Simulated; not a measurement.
Species: B II. Configuration: [He] 2s2. Calculated with a radial shooting solver on a logarithmic mesh with Libxc functionals: Dirac Kohn-Sham, PBE, spin-unpolarised, spherical densities, finite nucleus; Fermi nuclear charge, rms radius 2.406 fm.

Normalised radial functions P(r) = r R(r) (large component), r in bohr:

| r | 1s1/2 |
|---|---|
| 0.02545 | 0.4678 |
| 0.03133 | 0.5592 |
| 0.03858 | 0.6639 |
| 0.0475 | 0.7818 |
| 0.05801 | 0.9062 |
| 0.07142 | 1.0438 |
| 0.08794 | 1.1844 |
| 0.1083 | 1.3197 |
| 0.1333 | 1.4380 |
| 0.1628 | 1.5227 |
| 0.2005 | 1.5654 |
| 0.2468 | 1.5475 |
| 0.3039 | 1.4590 |
| 0.3741 | 1.2992 |
| 0.457 | 1.0889 |
| 0.5626 | 0.8355 |
| 0.6927 | 0.5796 |
| 0.8529 | 0.3556 |
| 1.05 | 0.1892 |
| 1.293 | 0.0844 |
| 1.579 | 0.0317 |
| 1.944 | 0.0088 |
| 2.394 | 0.0018 |
| 2.947 | 0.0002 |
| 3.629 | 0.0000 |
| 4.432 | 0.0000 |
| 5.457 | 0.0000 |
| 6.719 | 0.0000 |

1s1/2: eigenvalue -193.62 eV, 0 radial nodes, <r> = 0.329 bohr, 90 % of the charge inside 0.592 bohr.

Time and hardware: the run behind this took 0.04 s (wall time) on one thread (processor not recorded).
